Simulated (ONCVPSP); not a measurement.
## Building the ONCV potential for Es (PBEsol, scalar-relativistic).

```
Element                 : einsteinium
Generator               : ONCVPSP 4.0.1
Type                    : optimised norm-conserving Vanderbilt (ONCV)
Functional              : PBEsol
Relativity              : scalar-relativistic
Frozen core             : [Xe] 4f14 5d10 5f10
Valence charge          : 11
Reference configuration : 6s2 6p6 6d1 7s0.5 (charge +1.5)
Partial waves           : 6s+7s: rc 1.90 bohr, ncon 4, nbas 8, qcut 6.2 1/bohr, 2 projectors; 6p: rc 2.25 bohr, ncon 4, nbas 9, qcut 7 1/bohr, 1 projector; 6d: rc 3.50 bohr, ncon 3, nbas 7, qcut 3.9 1/bohr, 1 projector
Local potential         : polynomial inside 1.60 bohr (lpopt 5, dvloc0 3 Ha)
Core correction         : polynomial model core, fcfact 0.3
```

* Cutoffs needed: 15 Ha and 17 Ha (the cutoffs (Ha) at which the residual kinetic energy of the hardest occupied pseudo-wave falls to 1 and 0.1 mHa per electron)
* Ghost test: no bound ghost flagged; GHOST(+) flagged for s at 109.7 eV
* Largest excitation error: +29 meV (all-electron minus pseudo) for 6s2 6p6 6d1 7s1 7p1, out of 4 test configurations
* rms error of d²Exc/dni dnj: 8.73 mHa without and 4.33 mHa with the model core

Run time: the ONCVPSP run behind this took 4.2 s of wall time on one thread (processor not recorded).
